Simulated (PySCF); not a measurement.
C2H6Al2Cl4, singlet, geometry from GFN2-xTB (such geometries of metal compounds can be far from the true shape). Base run: DF-CAMB3LYP/def2-SVP in PySCF.

PySCF was given this input:
```python
from pyscf import gto, scf, dft

mol = gto.M(
    atom='''
Al    1.28354974   -0.00405151   -0.04293520
Al   -1.28327650    0.00430630   -0.05042458
C     0.00687997    1.75758629   -0.39657645
H     0.87197614    2.30426671    0.01970951
H    -0.85705231    2.30989658    0.01466463
H     0.01070645    1.96950739   -1.47152813
Cl    1.90567531   -0.01135752    1.88696771
Cl    2.56716234   -0.00392659   -1.61095405
C    -0.00453054   -1.75539543   -0.40619720
H    -0.87203976   -2.30432603    0.00202799
H     0.85698869   -2.30995590    0.00707288
H    -0.00206167   -1.96144605   -1.48229355
Cl   -1.91668763    0.00108843    1.87581498
Cl   -2.55768920    0.01276038   -1.62590713
''',
    basis='def2-svp',
    verbose=4,
)

mf = dft.RKS(mol)
mf.xc = 'camb3lyp'
mf = mf.density_fit(auxbasis='def2-universal-jkfit')
mf.kernel()
```

The base run was repeated with changes; each row names its change, and settings that it needs were set with it.

```csv
change,ΔE vs base (eV),<S^2>,SCF cycles,dipole (D)
base,0.00,0.000,9,0.86
charge = 2; multiplicity = 1,28.02,0.000,18,-
charge = 1; multiplicity = 2; reference = restricted open-shell,10.89,0.750,13,-
charge = 0; multiplicity = 5; reference = restricted open-shell,15.81,6.000,18,1.27
charge = 1; multiplicity = 4,18.47,3.760,19,-
charge = -1; multiplicity = 2,2.03,0.751,18,-
charge = 1; multiplicity = 2,10.82,0.763,15,-
charge = 0; multiplicity = 5,15.73,6.006,19,1.29
reference = unrestricted,0.00,0.000,10,0.86
charge = 0; multiplicity = 3,7.60,2.010,17,1.90
```

Open shells are given as the SCF converged; they aren't shown to be the lowest states, and a large step between rows can be another state.

All states are at the same geometry, so the differences are vertical. Another spin state of an ion may lie lower. Anions depend strongly on diffuse functions, and one that lies above the neutral species isn't bound at this level. A row whose <S^2> is well above S(S+1) is a mixture of spin states.
